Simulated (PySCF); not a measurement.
Ga(Cl)3(NH3) anion (Cl3GaH3N), SMILES N.[Cl][Ga]([Cl])[Cl] (of its parts, which are bonded in the computed structure), charge -1, multiplicity 2. Atoms are numbered in the order given.

```xyz
8

Ga     0.0000     0.0000     0.3847
Cl     2.1106    -1.2185     0.1361
Cl    -2.1106    -1.2185     0.1361
Cl     0.0000     2.4371     0.1361
N      0.0000     0.0000    -1.7961
H      0.0000     0.9807    -2.0981
H     -0.8493    -0.4904    -2.0981
H      0.8493    -0.4904    -2.0981
```
Charge -1, spin multiplicity 2.

The structure is a stationary point at PBE-D3(BJ)/def2-SVPD. The spin state was assumed, not searched. The isomer is the one that the SMILES or the coordinates give; other isomers of the formula were not compared.

Calculation: r2SCAN/def2-SVPD (PySCF).

Mulliken values depend strongly on the basis, most of all with diffuse functions as here. ESP charges are fitted to the potential on shells at 1.4 to 2.0 van der Waals radii. Atomic charges (e):

```tsv
atom	ESP fit	Mulliken	meta-Löwdin	Mulliken spin
Ga1	0.33	1.06	…	0.80
Cl2	-0.54	-0.76	…	0.07
Cl3	-0.54	-0.76	…	0.07
Cl4	-0.54	-0.76	…	0.07
N5	-0.30	-0.45	…	0.00
H6	0.20	0.22	…	0.00
H7	0.20	0.22	…	0.00
H8	0.20	0.22	…	0.00
```

Question: Some entries are withheld; supply them. (Estimate from the structure and the level; the computed values follow.)

Answer: 
- Ga1, meta-Löwdin: 0.35
- Cl2, meta-Löwdin: -0.54
- Cl3, meta-Löwdin: -0.54
- Cl4, meta-Löwdin: -0.54
- N5, meta-Löwdin: -0.46
- H6, meta-Löwdin: 0.24
- H7, meta-Löwdin: 0.24
- H8, meta-Löwdin: 0.24
